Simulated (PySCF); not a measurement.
# NMR parameters of In(NMe2Et)H3

In(NMe2Et)H3, C4H14InN, point group C1.

Geometry:
```
atom   x (Å)   y (Å)   z (Å)
 In1   0.491  -0.072  -2.212
  N2   0.396  -0.069   0.202
  C3   1.452  -0.982   0.634
  C4   0.681   1.285   0.669
  C5  -0.903  -0.567   0.681
  C6  -2.103   0.255   0.260
  H7   1.503  -1.040   1.738
  H8   2.421  -0.642   0.246
  H9   1.256  -1.989   0.238
 H10  -0.061   1.991   0.277
 H11   0.680   1.337   1.775
 H12   1.670   1.595   0.303
 H13  -1.007  -1.592   0.293
 H14  -0.866  -0.645   1.788
 H15  -3.021  -0.251   0.591
 H16  -2.152   0.365  -0.834
 H17  -2.105   1.260   0.706
 H18   2.230   0.061  -2.292
 H19  -0.454   1.354  -2.554
 H20  -0.245  -1.643  -2.409
```

GIAO calculations in PySCF 2.14 on the PBE0-D3(BJ)/def2-SVP structure: isolated species, scalar relativity only through the core potential, equivalent atoms averaged; basis pcSseg-1 (def2-TZVP on In).

**Question.** Give the isotropic shieldings (ppm) with KT2, PBE0.

**Answer.** 
```csv
atoms,environment,KT2,PBE0
N2,"nitrogen bonded to 3 C, In",200.3,211.1
C5,"carbon bonded to C, N, 2 H",124.3,127.7
C3/C4,"carbon bonded to N, 3 H",135.6,137.9
C6,"carbon bonded to C, 3 H",167.2,169.7
H18/H19/H20,hydrogen on a In bonded to N,25.89,26.24
H13/H14,"hydrogen on a carbon bonded to C, N",28.82,29.02
H7/H8/H9/H10/H11/H12,hydrogen on a carbon bonded to N,28.82,29.01
H15/H16/H17,hydrogen on a carbon bonded to C,29.80,29.94
HOMO–LUMO gap (eV),–,5.38,7.33
```

**Question.** And the chemical shifts, against references computed in the same way?

**Answer.** 
| atoms | nucleus, reference | KT2 | PBE0 |
| --- | --- | --- | --- |
| N2 | ¹⁵N, NH3 | 64.0 | 54.5 |
| C5 | ¹³C, TMS | 58.9 | 56.7 |
| C3/C4 | ¹³C, TMS | 47.6 | 46.5 |
| C6 | ¹³C, TMS | 16.0 | 14.7 |
| H18/H19/H20 | ¹H, TMS | 5.29 | 5.02 |
| H13/H14 | ¹H, TMS | 2.36 | 2.24 |
| H7/H8/H9/H10/H11/H12 | ¹H, TMS | 2.36 | 2.26 |
| H15/H16/H17 | ¹H, TMS | 1.38 | 1.33 |

**Question.** Which part of the shielding of N2 depends on the functional?

**Answer.** Diamagnetic: KT2 319, PBE0 319 ppm; paramagnetic: KT2 -118, PBE0 -108 ppm. The diamagnetic part, set mainly by inner electrons, hardly moves; the paramagnetic part goes with low-lying magnetically allowed excitations and carries the spread.

In is described by an effective core potential, so it has no shielding of its own here; spin–orbit effects on the atoms bonded to it, which can be large, are absent, and the values of these neighbours are rough. The averaged H atoms aren't alike in the static structure (σ from 28 to 30 ppm); the average presumes fast exchange among these sites. Experimental scales use liquid or dissolved standards, which lie at an offset from isolated NH3 (liquid NH3: subtract about 20 ppm).

Wall-clock times with 20 atoms in the input: PBE0/pcSseg-1 In:def2-TZVP NMR shielding, 49 s; KT2/pcSseg-1 In:def2-TZVP NMR shielding, 61 s. They ran on one thread of Arm Neoverse V1. This isn't a like-for-like benchmark. The hosts were shared with other jobs.
